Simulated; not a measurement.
Species: Rf+. Configuration: [Rn] 5f14 6d1 7s2.

Calculated with a radial shooting solver on a logarithmic mesh with Libxc functionals: non-relativistic Kohn-Sham, LB94 model potential, spin-polarised, spherical densities, point nucleus; open shells are filled with parallel spins first (spin-orbit coupling, left out, can overturn this in heavy ions); relativity is left out, which matters for an element this heavy.

Energy parts (eV):
kinetic: 935889.47
electron-nucleus: -2218901.01
Hartree: 363056.82
(The LB94 potential has no energy functional, so no total or exchange-correlation energy is given.)

Orbitals (lengths in bohr, moments of r in powers of bohr; r(90%) holds 90 % of the orbital's charge):
orbital  occ.  eigenvalue (eV)      <r>  r(90%)
1s down     1        -129860.9  0.01452  0.0258
1s up       1        -129860.9  0.01452  0.0258
2s up       1        -23115.21  0.06047  0.0925
2s down     1        -23115.20  0.06047  0.0925
2p up       3        -22466.85  0.05090  0.0820
2p down     3        -22466.84  0.05090  0.0820
3s up       1        -6078.480   0.1491   0.217
3s down     1        -6078.474   0.1491   0.217
3p up       3        -5749.821   0.1409   0.209
3p down     3        -5749.812   0.1409   0.209
3d up       5        -5133.081   0.1215   0.186
3d down     5        -5133.064   0.1215   0.186
4s up       1        -1647.090   0.3116   0.441
4s down     1        -1647.080   0.3116   0.441
4p up       3        -1487.929   0.3090   0.442
4p down     3        -1487.917   0.3090   0.442
4d up       5        -1188.831   0.3012   0.441
4d down     5        -1188.817   0.3012   0.441
4f up       7        -769.0452   0.2807   0.427
4f down     7        -769.0318   0.2807   0.427
5s up       1        -375.4541   0.6234   0.877
5s down     1        -375.4073   0.6235   0.877
5p up       3        -309.1918   0.6430   0.911
5p down     3        -309.1508   0.6430   0.911
5d up       5        -190.4713   0.6935    1.00
5d down     5        -190.4495   0.6937    1.00
6s down     1         -64.3959    1.387    1.97
6s up       1         -64.2461    1.389    1.97
5f down     7         -46.1637   0.8770    1.35
5f up       7         -46.1230   0.8765    1.35
6p down     3         -45.2134    1.539    2.21
6p up       3         -45.1077    1.544    2.22
6d up       1         -17.6709    2.142    3.22
6d down     0         -17.5248    2.117    3.17
7s up       1         -14.0916    3.456    4.97
7s down     1         -13.5974    3.484    5.03

The highest occupied level is 7s down at -13.597 eV. The configuration is held as typed, so some empty levels lie below it. The electron density at the nucleus is 8.155e+05 e/bohr^3.

Run time: the calculation behind this needed 0.4 s on one thread (processor not recorded).
